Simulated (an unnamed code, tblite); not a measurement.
Cost and result up the ladder for [BF4]- (BF₄⁻) (5 atoms). Total charge -1; singlet. Geometry: PBE-D4/def2-SVPD.

Cartesian coordinates in Å:
```
B 0.0000 0.0000 0.0000
F 1.1189 -0.5593 0.6826
F -0.5718 1.0358 0.7942
F -0.9732 -1.0155 -0.2284
F 0.4261 0.5390 -1.2484
```

The unnamed code on 4 threads of Intel Xeon Platinum 8488C on a shared host; xTB runs through tblite. Times are rough, summed over both states, and most runs start from the orbitals of an earlier one. PBE0-D4/def2-TZVPD serves as the yardstick here, not as an exact answer. The other state is a doublet.

The xTB rows come from tblite. HOMO above LUMO, or a gap near zero within one spin, warns that the state may not be the lowest or that an electron is smeared out.

Raw xTB energies of ions are shifted by several eV.

| level | functions | vertical IE (eV) | difference from PBE0-D4/def2-TZVPD (eV) | remarks |
| --- | --- | --- | --- | --- |
| GFN1-xTB | 20 | 11.64 | 4.23 | – |
| r2SCAN-D4/def2-TZVPD (with forces) | 197 | 6.84 | -0.57 | – |
| PBE-D4/def2-TZVPD | 197 | 6.48 | -0.93 | gap within one spin near zero (doublet) |
| GFN2-xTB | 20 | 11.36 | 3.95 | – |
| PBE0-D4/def2-TZVPD | 197 | 7.41 | 0.00 | – |

(1) Estimate how long each takes.

## Answers

(1) PBE-D4/def2-TZVPD 2.5 s; r2SCAN-D4/def2-TZVPD (with forces) 4.1 s; PBE0-D4/def2-TZVPD 6.7 s. On shared hardware such times vary by a factor of up to 3.
